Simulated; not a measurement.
The same group exchange along the group B, Al, Ga, In.

Program: an electronic-structure code. Geometries: PBE0-D4/def2-TZVP. ΔE: electronic, gas phase. CCSD(T)/CBS adds triple-zeta CCSD(T) − MP2 to the extrapolated MP2 energy (def2 sets, frozen cores). This one scheme is used for every species. def2 core potentials past Kr. For Br, Ga, In outer-core shells are correlated without core-valence functions, which leaves a few kJ/mol of doubt a bond. Scalar relativity is left out up to krypton. One conformer a species, not always the lowest.

Task: Order these by ΔE at CCSD(T)/CBS, lowest first. (Estimate.)
A. `[OH][Al]([SH])[SH]` + `O=CCBr` → `[SH][Al]([SH])[Br]` + `O=CCO`
B. `OB(S)S` + `O=CCBr` → `SB(S)Br` + `O=CCO`
C. `[OH][In]([SH])[SH]` + `O=CCBr` → `[SH][In]([SH])[Br]` + `O=CCO`
D. `[OH][Ga]([SH])[SH]` + `O=CCBr` → `[SH][Ga]([SH])[Br]` + `O=CCO`

Result: C (-20.7 kcal/mol), D (-12.8 kcal/mol), A (-1.9 kcal/mol), B (+13.5 kcal/mol).

Largest T1 diagnostic: 0.015, for `[OH][In]([SH])[SH]`.

Wall times of runs on species here: PBE0-D4/def2-TZVP vibrational analysis (8 runs), 68 s to 2.8 min each. They ran on 2 to 4 threads of Arm Neoverse V2 or Intel Xeon Platinum 8488C (where recorded). Some shared hosts; development build.
